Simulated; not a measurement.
Trial structure: C2H7ClSi (intended: SMILES C[C@@H]([SiH3])Cl), H10 moved onto C1.

```xyz
11

C     -1.0055    -0.7120     0.2071
C     -0.2339     0.5049    -0.2909
Si     1.6130     0.2023    -0.2047
Cl    -0.6861     0.8670    -1.9755
H     -0.7383    -0.9304     1.2632
H     -0.7780    -1.6023    -0.4179
H     -2.0965    -0.5107     0.1579
H     -0.4800     1.3830     0.3425
H      1.9991    -0.0752     1.1867
H      0.0789    -0.5223     0.4136
H      2.3273     1.3956    -0.6819
```
Charge 0, spin multiplicity 1.

### Question
Describe the outcome of relaxing it with PBE0/def2-TZVP, restricted as run.

### Answer
After 19 energy evaluations the energy has fallen by 103.3 kcal/mol and it ends as a unit of C2H5Cl + H2Si held by a long Si3···H10 bond of 2.01 Å, SMILES CCCl.[SiH2]. Against the start: No longer counted as bonds: C1–H10 (1.12 → 2.15 Å), C2–Si3 (1.87 → 2.88 Å). Newly counted as bonds: C2–H10 (1.28 → 1.12 Å). The end point (C1): minimum.

Final geometry:
```xyz
11

C     -1.2389    -0.7481     0.3015
C     -0.3836     0.2524    -0.4287
Si     2.4578     0.0788     0.0005
Cl    -1.0646     0.7209    -1.9985
H     -0.7653    -1.0083     1.2512
H     -1.3697    -1.6572    -0.2864
H     -2.2228    -0.3238     0.5079
H     -0.2191     1.1635     0.1397
H      1.8869     0.1698     1.4125
H      0.5967    -0.2289    -0.6919
H      2.3226     1.5807    -0.2075
```

Another start of this set ends 51.0 kcal/mol lower at this level (the intended structure, SMILES C[C@@H]([SiH3])Cl; C1). Bonds are judged by distance (1.2 times the sum of covalent radii, 1.32 for bridging hydrogen, 1.5 where pieces are held stiffly; atoms across a flat four-ring of two O, N, S or halogen bridges, and doubly bridged s-block atoms, are not joined).
